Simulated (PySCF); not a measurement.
Atomic charges by several schemes

Compound: InCl2(SMe), CH3Cl2InS.
Z-matrix (Å and degrees, PBE0-D3(BJ)/def2-SVP geometry), rows numbered from 1:
```
In
Cl  1  2.3375
Cl  1  2.3252  2  116.78
S   1  2.3676  2  118.53  3   178.17
C   4  1.8287  1  100.97  2     4.98
H   5  1.0976  4  112.38  1   -39.82
H   5  1.0987  4  105.92  1  -158.59
H   5  1.0978  4  110.92  1    83.24
```

Density: PBE0/pcSseg-1 (def2-TZVP on In) (PySCF); schemes: Mulliken and ESP-fitted. The structure is a single PBE0-D3(BJ)/def2-SVP conformer in the gas phase; no vibrational or solvent corrections. Atoms past krypton carry effective core potentials; spin–orbit coupling is left out.

**Question.** Tabulate the Mulliken and ESP-fitted charges.

**Answer.** In e; atoms taken as equivalent share a row and are averaged (×n: the atom named and its like, n in all):

| atom | environment | Mulliken | ESP-fitted |
| --- | --- | --- | --- |
| In1 | indium bonded to 2 Cl and S | +0.740 | +0.713 |
| Cl2/Cl3 | chlorine bonded to In | -0.323 | -0.286 |
| S4 | sulfur bonded to C and In | -0.209 | -0.280 |
| C5 | carbon bonded to S and 3 H | -0.403 | -0.205 |
| H6/H7/H8 | hydrogen on C5 | +0.173 | +0.115 |

Mean size of the charges over all atoms: Mulliken 0.315 e, ESP-fitted 0.264 e. Each set sums to the total charge, 0, to within 0.001 e. The Mulliken scheme counts on each atom the diagonal of the density matrix times the overlap matrix over that atom's basis functions.

Some averages cover members that differ in this geometry: H6/H7/H8, ESP-fitted +0.079 to +0.159 e.

Lowest charge. The schemes don't all agree: Mulliken C5 (-0.403); ESP-fitted Cl2/Cl3 (-0.286).

Highest charge. All schemes agree: Mulliken In1 (+0.740); ESP-fitted In1 (+0.713).

**Question.** Sum the charges by element, for elements with more than one atom.

**Answer.** 
```
element  atoms  Mulliken  ESP-fitted
     Cl      2    -0.647      -0.573
      H      3    +0.518      +0.345
```

**Question.** How many electrons does the ESP-fitted scheme count on S4?

**Answer.** Z − q = 16 − (-0.280) = 16.280.

Cost: the PBE0/pcSseg-1 In:def2-TZVP NMR shielding run behind this (8 atoms in its input) took 14 s of wall time on one thread (processor not recorded).
